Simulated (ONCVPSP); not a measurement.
# PBE ONCV dataset for Fr (Z = 87), scalar-relativistic all-electron reference.

The input file (ONCVPSP 4.0.1):

```
# ATOM AND REFERENCE CONFIGURATION
# atsym  z   nc   nv     iexc    psfile
  Fr 87.00   13    3        4      upf
#
#   n    l    f
    1    0    2.00
    2    0    2.00
    2    1    6.00
    3    0    2.00
    3    1    6.00
    3    2   10.00
    4    0    2.00
    4    1    6.00
    4    2   10.00
    4    3   14.00
    5    0    2.00
    5    1    6.00
    5    2   10.00
    6    0    2.00
    6    1    6.00
    7    1    1.00
#
# PSEUDOPOTENTIAL AND OPTIMIZATION
# lmax
    2
#
#   l,   rc,      ep,       ncon, nbas, qcut
    0    2.80    0.00    3    6    4.80
    1    3.80    0.00    4    7    2.80
    2    3.45    0.16    4    7    3.20
#
# LOCAL POTENTIAL
# lloc, lpopt,  rc(5),   dvloc0
    4    4    2.30   -1.00
#
# VANDERBILT-KLEINMAN-BYLANDER PROJECTORs
# l, nproj, debl
    0    2    3.60
    1    2    1.60
    2    2    0.60
#
# MODEL CORE CHARGE
# icmod, fcfact, rcfact
    0    0.00    0.00
#
# LOG DERIVATIVE ANALYSIS
# epsh1, epsh2, depsh
   -3.00    5.00    0.02
#
# OUTPUT GRID
# rlmax, drl
    6.00    0.01
#
# TEST CONFIGURATIONS
# ncnf
    4
# nvcnf
#   n    l    f
    4
    6    0    2.00
    6    1    6.00
    7    1    0.00
    7    0    1.00
#
    3
    6    0    2.00
    6    1    6.00
    7    1    0.00
#
    4
    6    0    2.00
    6    1    6.00
    7    1    0.00
    7    0    0.50
#
    5
    6    0    2.00
    6    1    6.00
    7    1    0.00
    6    2    0.50
    7    0    0.50
#
```

Command:

```bash
oncvpsp.x < Fr.dat > Fr.out
```

Output (shortened: citation, most of the input echo, consistency checks and plot data are left out):

```
ONCVPSP  (Optimized Norm-Conservinng Vanderbilt PSeudopotential)
scalar-relativistic version 4.0.1

#   n    l    f        energy (Ha)
    1    0    2.00    -3.7271834E+03
    2    0    2.00    -6.8187725E+02
    2    1    6.00    -5.7611591E+02
    3    0    2.00    -1.6824000E+02
    3    1    6.00    -1.3844778E+02
    3    2   10.00    -1.1044056E+02
    4    0    2.00    -4.0746399E+01
    4    1    6.00    -3.1000033E+01
    4    2   10.00    -2.0464308E+01
    4    3   14.00    -9.0280367E+00
    5    0    2.00    -8.2052567E+00
    5    1    6.00    -5.3298688E+00
    5    2   10.00    -2.1720904E+00
    6    0    2.00    -1.1002549E+00
    6    1    6.00    -5.0129179E-01
    7    1    1.00    -4.6768254E-02

Reference configufation results
  iterations    25
  all-electron total energy (Ha)   -2.42585406D+04

Begin loop to  construct optimized pseudo wave functions
and semi-local pseudopoentials for all angular momenta

   Wellstate for l =  0  n =  9
     eigenvalue =   2.4997
     asymptotic potential =   2.9997
     half-point radius =  4.6148

Calculating optimized projector #   1

 for l=   0

    Fraction of norm inside rc  0.949346
    Optimizing pswf for qcut=   4.80 a_B^-1,  ecut=  11.50 Ha
    Residual kinetic energy error=  5.61D-07 Ha

    Energy error per electron        Cutoff
         Ha          eV             Ha
         0.01000     0.27211        5.19
         0.00100     0.02721        7.21
         0.00010     0.00272        8.71
         0.00001     0.00027       10.06

Calculating optimized projector #   2

 for l=   0

    Fraction of norm inside rc  0.166124
    Optimizing pswf for qcut=   4.80 a_B^-1,  ecut=  11.50 Ha
    Residual kinetic energy error=  1.45D-05 Ha

    Energy error per electron        Cutoff
         Ha          eV             Ha
         0.01000     0.27211        6.52
         0.00100     0.02721        7.62
         0.00010     0.00272        9.16
         0.00001     0.00027       14.49

Calculating optimized projector #   1

 for l=   1

    Fraction of norm inside rc  0.958812
    Optimizing pswf for qcut=   2.80 a_B^-1,  ecut=   3.92 Ha
    Residual kinetic energy error=  4.99D-05 Ha

    Energy error per electron        Cutoff
         Ha          eV             Ha
         0.01000     0.27211        2.27
         0.00100     0.02721        3.10
         0.00010     0.00272        3.95
         0.00001     0.00027        6.98

Calculating optimized projector #   2

 for l=   1

    Fraction of norm inside rc  0.034747
    Optimizing pswf for qcut=   2.80 a_B^-1,  ecut=   3.92 Ha
    Residual kinetic energy error=  8.74D-06 Ha

    Energy error per electron        Cutoff
         Ha          eV             Ha
         0.01000     0.27211        1.24
         0.00100     0.02721        2.22
         0.00010     0.00272        3.01
         0.00001     0.00027        4.08

WARNING wellstate: moderately localized bound state found for n= 6 l=  2
WARNING scattering state with energy  0.05000000
WARNING will be used for the first projector

   Wellstate for l =  2  n =  7
     eigenvalue =   0.0500
     asymptotic potential =   0.5500
     half-point radius = 21.0180

   Wellstate for l =  2  n =  8
     eigenvalue =   0.6500
     asymptotic potential =   1.1500
     half-point radius =  8.3679

Calculating optimized projector #   1

 for l=   2

    Fraction of norm inside rc  0.168800
    Optimizing pswf for qcut=   3.20 a_B^-1,  ecut=   5.13 Ha
    Residual kinetic energy error=  9.91D-07 Ha

    Energy error per electron        Cutoff
         Ha          eV             Ha
         0.01000     0.27211        1.52
         0.00100     0.02721        2.48
         0.00010     0.00272        3.34
         0.00001     0.00027        4.04

Calculating optimized projector #   2

 for l=   2

    Fraction of norm inside rc  0.160208
    Optimizing pswf for qcut=   3.20 a_B^-1,  ecut=   5.13 Ha
    Residual kinetic energy error=  1.01D-05 Ha

    Energy error per electron        Cutoff
         Ha          eV             Ha
         0.01000     0.27211        2.35
         0.00100     0.02721        3.26
         0.00010     0.00272        3.96
         0.00001     0.00027        5.96

Construct Vanderbilt / Kleinmman-Bylander projectors

B matrix Hermiticity error, ll=   0
   1   2    3.3339E-04

  Orthonormal projector coefficients  4.0582E+00  7.0155E-01

B matrix Hermiticity error, ll=   1
   1   2    1.1607E-05

  Orthonormal projector coefficients  1.8130E+00  3.0978E-01

B matrix Hermiticity error, ll=   2
   1   2    1.3697E-05

  Orthonormal projector coefficients  1.6061E+00  1.9560E-01

Pseudoatom total energy  -19.355694

Diagnostic tests using Vanderbilt-Kleinman-Bylander pseudopotentials
  1 or more projectors used as specified by nproj input data

   l    rcore       rmatch      e in        delta e   norm test  slope test

   0   2.8120855   2.8974666  -1.1002549  -0.0000008   1.0000650   1.0000606
   0   2.8120855   2.8974666   2.4997451  -0.0000002   1.0002472   1.0002472

   1   3.8152723   3.9311123  -0.5012918   0.0000001   1.0000565   1.0000556
   1   3.8152723   3.9311123  -0.0467683   0.0000001   1.0000077   1.0000064

   2   3.4670320   3.5722986   0.0500000   0.0000003   1.0000398   1.0000398
   2   3.4670320   3.5722986   0.6500000   0.0000008   1.0001111   1.0001111

 Testing for bound ghosts
   n   l    E NL Schr. Eq   E Basis Diag.   E Cutoff

   1   0       -1.100256       -1.100248     16.29

   2   1       -0.501292       -0.501285     15.43
   3   1       -0.046768       -0.030295     15.43

   3   2       -0.037220       -0.027586     21.46

 Testing for highly-localized positive-energy ghosts
       l    <radius>/rc     E Basis Diag.   E Cutoff

       0        0.611723        3.878460     16.29  WARNING - GHOST(+)

Test configuration 0

   n   l     f        eae           eps        diff
   1   0  2.0000-3727.18342859
   2   0  2.0000 -681.87724762
   2   1  6.0000 -576.11591103
   3   0  2.0000 -168.24000207
   3   1  6.0000 -138.44777689
   3   2 10.0000 -110.44056201
   4   0  2.0000  -40.74639883
   4   1  6.0000  -31.00003314
   4   2 10.0000  -20.46430839
   4   3 14.0000   -9.02803675
   5   0  2.0000   -8.20525668
   5   1  6.0000   -5.32986885
   5   2 10.0000   -2.17209042
   6   0  2.0000   -1.10025490   -1.10025570   -8.03D-07
   6   1  6.0000   -0.50129179   -0.50129173    5.37D-08
   7   1  1.0000   -0.04676825   -0.04676812    1.32D-07

    Total energies and differences
      AE_ref= -2.42585406D+04  AE_tst= -2.42585406D+04  dif=  0.00D+00
      PS_ref= -1.93556941D+01  PS_tst= -1.93556941D+01  dif= -1.49D-13
      PSP excitation error=  1.49D-13

Test configuration 1

   n   l     f        eae           eps        diff
   1   0  2.0000-3727.12866020
   2   0  2.0000 -681.82246251
   2   1  6.0000 -576.06114820
   3   0  2.0000 -168.18515106
   3   1  6.0000 -138.39292918
   3   2 10.0000 -110.38571366
   4   0  2.0000  -40.69153879
   4   1  6.0000  -30.94518012
   4   2 10.0000  -20.40946043
   4   3 14.0000   -8.97318746
   5   0  2.0000   -8.15046751
   5   1  6.0000   -5.27514736
   5   2 10.0000   -2.11750101
   6   0  2.0000   -1.04572810   -1.04468500    1.04D-03
   6   1  6.0000   -0.44863360   -0.44775732    8.76D-04
   7   0  1.0000   -0.07972738   -0.08015800   -4.31D-04

    Total energies and differences
      AE_ref= -2.42585406D+04  AE_tst= -2.42585996D+04  dif= -5.90D-02
      PS_ref= -1.93556941D+01  PS_tst= -1.94156740D+01  dif= -6.00D-02
      PSP excitation error=  9.36D-04

Test configuration 2

   n   l     f        eae           eps        diff
   1   0  2.0000-3727.32409134
   2   0  2.0000 -682.01783622
   2   1  6.0000 -576.25650501
   3   0  2.0000 -168.38054762
   3   1  6.0000 -138.58832229
   3   2 10.0000 -110.58110836
   4   0  2.0000  -40.88690573
   4   1  6.0000  -31.14053488
   4   2 10.0000  -20.60480503
   4   3 14.0000   -9.16852902
   5   0  2.0000   -8.34564629
   5   1  6.0000   -5.47022407
   5   2 10.0000   -2.31235274
   6   0  2.0000   -1.23991364   -1.23996065   -4.70D-05
   6   1  6.0000   -0.63997185   -0.63999792   -2.61D-05

    Total energies and differences
      AE_ref= -2.42585406D+04  AE_tst= -2.42584513D+04  dif=  8.92D-02
      PS_ref= -1.93556941D+01  PS_tst= -1.92664321D+01  dif=  8.93D-02
      PSP excitation error= -1.62D-05

Test configuration 3

   n   l     f        eae           eps        diff
   1   0  2.0000-3727.22023978
   2   0  2.0000 -681.91402233
   2   1  6.0000 -576.15270152
   3   0  2.0000 -168.27672063
   3   1  6.0000 -138.48449747
   3   2 10.0000 -110.47728251
   4   0  2.0000  -40.78309841
   4   1  6.0000  -31.03673531
   4   2 10.0000  -20.50101194
   4   3 14.0000   -9.06473795
   5   0  2.0000   -8.24195977
   5   1  6.0000   -5.36660207
   5   2 10.0000   -2.20887286
   6   0  2.0000   -1.13689705   -1.13637259    5.24D-04
   6   1  6.0000   -0.53878084   -0.53835053    4.30D-04
   7   0  0.5000   -0.14720391   -0.14813774   -9.34D-04

    Total energies and differences
      AE_ref= -2.42585406D+04  AE_tst= -2.42585432D+04  dif= -2.68D-03
      PS_ref= -1.93556941D+01  PS_tst= -1.93589680D+01  dif= -3.27D-03
      PSP excitation error=  5.95D-04

Test configuration 4

   n   l     f        eae           eps        diff
   1   0  2.0000-3727.14208518
   2   0  2.0000 -681.83562120
   2   1  6.0000 -576.07430907
   3   0  2.0000 -168.19831808
   3   1  6.0000 -138.40609631
   3   2 10.0000 -110.39886541
   4   0  2.0000  -40.70470315
   4   1  6.0000  -30.95833802
   4   2 10.0000  -20.42260811
   4   3 14.0000   -8.98633338
   5   0  2.0000   -8.16353412
   5   1  6.0000   -5.28817170
   5   2 10.0000   -2.13035459
   6   0  2.0000   -1.05810717   -1.05795422    1.53D-04
   6   1  6.0000   -0.46096272   -0.46077118    1.92D-04
   6   2  0.5000   -0.01609077   -0.01595067    1.40D-04
   7   0  0.5000   -0.08700436   -0.08783074   -8.26D-04

    Total energies and differences
      AE_ref= -2.42585406D+04  AE_tst= -2.42585641D+04  dif= -2.35D-02
      PS_ref= -1.93556941D+01  PS_tst= -1.93796641D+01  dif= -2.40D-02
      PSP excitation error=  4.40D-04
```

The run took about 5.6 s on one core of a shared server CPU.
